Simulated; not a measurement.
Values are calculated unless marked as measured or tabulated.
Valence configurations of Es3+ (all share [Rn]). Code: a radial shooting solver on a logarithmic mesh with Libxc functionals. Model: scalar-relativistic Kohn-Sham, r2SCAN, spin-polarised, spherical densities, finite nucleus; open shells are filled with parallel spins first (spin-orbit coupling, left out, can overturn this in heavy ions); meta-GGA in the generalised Kohn-Sham scheme; Fermi nuclear charge, rms radius 5.85 fm (estimated from 0.836 A^(1/3) + 0.57 fm). Energies are relative to 5f10; eigenvalues in eV for spin up.

valence      E (eV)  moment (Bohr magnetons)    e(5f)    e(6d)    e(7p)    e(7s)
5f10          0.000                        4  -35.267        -        -        -
5f9 7s1       9.869                        6  -42.553        -        -  -26.881
5f9 6d1       9.605                        6  -40.453  -25.527        -        -
5f8 7s2      25.270                        6  -50.225        -        -  -28.440
5f9.5 7p0.5   8.227                        5  -39.661        -  -18.425        -
5f9 7p1      17.532                        6  -44.082        -  -19.890        -
5f8 7p2      39.973                        8  -53.054        -  -22.266        -
5f9.5 7s0.5   4.614                        5  -38.888        -        -  -25.270

NIST lists [Rn] 5f10 as the ground configuration; this level of theory agrees among the configurations tried. The energies are those of spherical high-spin densities, not of single terms.

Cost: 8 timed runs behind this took 0.24 to 0.28 s of wall time each (median 0.25 s), on one thread (processor not recorded).
